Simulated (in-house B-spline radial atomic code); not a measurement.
Response and correlation along the 4-electron series, closed shell [He] 2s2; the second-order energy is extrapolated in partial waves. Computed with a B-spline radial code for spherical atoms: relativistic RPA and second-order many-body perturbation theory on Dirac-Hartree-Fock.

```tsv
ion	Z	dipole polarisability (bohr³)	quadrupole polarisability (bohr⁵)	ratio of RPA to uncoupled dipole	second order correlation energy (Eh)	C6 of two such ions (Eh bohr⁶)
Th86+	90	8.921e-05	2.7811e-08	1.5819	-0.30663	1.2371e-07
Pa87+	91	8.4155e-05	2.5362e-08	1.586	-0.30752	1.1209e-07
U88+	92	7.9729e-05	2.3141e-08	1.5935	-0.30898	1.0169e-07
Np89+	93	7.5218e-05	2.111e-08	1.5974	-0.30993	9.2169e-08
Pu90+	94	?	?	?	?	?
Am91+	95	?	?	?	?	?
Cm92+	96	6.38e-05	1.6049e-08	1.6173	-0.31414	6.8839e-08
Bk93+	97	6.0426e-05	1.4649e-08	1.6244	-0.3157	6.2472e-08
```

Question: Fill in the row of Pu90+.

Answer: dipole polarisability (bohr³): 7.1348e-05; quadrupole polarisability (bohr⁵): 1.9269e-08; ratio of RPA to uncoupled dipole: 1.6058; second order correlation energy (Eh): -0.31158; C6 of two such ions (Eh bohr⁶): 8.366e-08.

Question: Fill in the row of Am91+.

Answer: dipole polarisability (bohr³): 6.7531e-05; quadrupole polarisability (bohr⁵): 1.7586e-08; ratio of RPA to uncoupled dipole: 1.6124; second order correlation energy (Eh): -0.31299; C6 of two such ions (Eh bohr⁶): 7.5905e-08.

Question: How fast does the dipole polarisability fall along the series?

Answer: From 8.921e-05 to 6.043e-05 bohr³; a fit of its logarithm against log Z from Z = 90 to 97 has slope -5.19.

Timing: 8 timed runs behind this needed 0.2 to 0.4 s of wall time each (median 0.3 s), on one thread (processor not recorded).
